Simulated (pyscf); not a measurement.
# Rearrangement: `[CH3][C+]=[O]` → `[CH]1=[O+][CH2]1`

Gas phase, singlet surface, charge 1. Bonds broken: C1–H4. Bonds formed: C1–O3, C2–H4. Optimised with ωB97X-D3(BJ)/def2-SVP in PySCF. Correlated levels are frozen-core, on RHF or UHF. ΔMP2 is the change of the MP2 total energy from the triple- to the quadruple-zeta basis.

Transition state (Å):

```xyz
6

C      0.9904    -0.0419     0.6138
C     -0.1084    -0.2779    -0.3671
O     -1.1998     0.1939    -0.3260
H      0.2796    -0.9845    -1.1635
H      1.4063    -0.8850     1.1986
H      1.4941     0.9427     0.6838
```

One imaginary mode, 643i cm⁻¹; descent along it reached the two sides named.

| bond | change | reactant side (Å) | saddle | product side |
|---|---|---|---|---|
| C1–H4 | breaks | 1.105 | 2.134 | 2.483 |
| C1–O3 | forms | 2.552 | 2.395 | 1.555 |
| C2–H4 | forms | 2.066 | 1.133 | 1.103 |

Electronic energies relative to the reactant's lowest minimum found (eV):

| level | barrier | reaction energy | reverse barrier |
|---|---|---|---|
| ωB97X-D3(BJ)/def2-TZVP | 3.72 | +2.36 | 1.36 |
| r²SCAN/def2-TZVP | 3.83 | +2.42 | 1.41 |
| B3LYP-D3(BJ)/def2-TZVP | 3.67 | +2.45 | 1.22 |
| PBE0-D3(BJ)/def2-TZVP | 3.79 | +2.37 | 1.43 |
| M06-2X/def2-TZVP | 3.78 | +2.37 | 1.40 |
| ωB97M-D3(BJ)/def2-TZVP | 3.76 | +2.43 | 1.33 |
| HF/def2-TZVP | 3.38 | +2.58 | 0.80 |
| MP2/def2-QZVPP | 4.06 | +2.53 | 1.52 |
| CCSD/def2-TZVPP | 3.76 | +2.46 | 1.30 |
| CCSD(T)/def2-TZVPP | 3.81 | +2.44 | 1.38 |
| CCSD(T)/def2-TZVPP + ΔMP2(QZVPP) | 3.80 | +2.42 | 1.38 |

With CCSD(T)/def2-TZVPP + ΔMP2(QZVPP) energies and thermal terms (ideal gas, 1 atm, RRHO with modes under 100 cm⁻¹ raised to 100, one conformer, R ln 2 for rigid chiral ones), in eV:

```json
[
 {"T (K)": "298", "ΔH‡": "3.68", "ΔG‡": "3.61", "ΔH": "+2.43", "ΔG": "+2.41"},
 {"T (K)": "600", "ΔH‡": "3.67", "ΔG‡": "3.54", "ΔH": "+2.41", "ΔG": "+2.40"},
 {"T (K)": "900", "ΔH‡": "3.66", "ΔG‡": "3.48", "ΔH": "+2.41", "ΔG": "+2.40"},
 {"T (K)": "1200", "ΔH‡": "3.64", "ΔG‡": "3.42", "ΔH": "+2.41", "ΔG": "+2.39"}
]
```

One saddle was located; it need not be the lowest between these sides. The CCSD(T) − MP2 part came from the unnamed code, without density fitting, on the same reference.
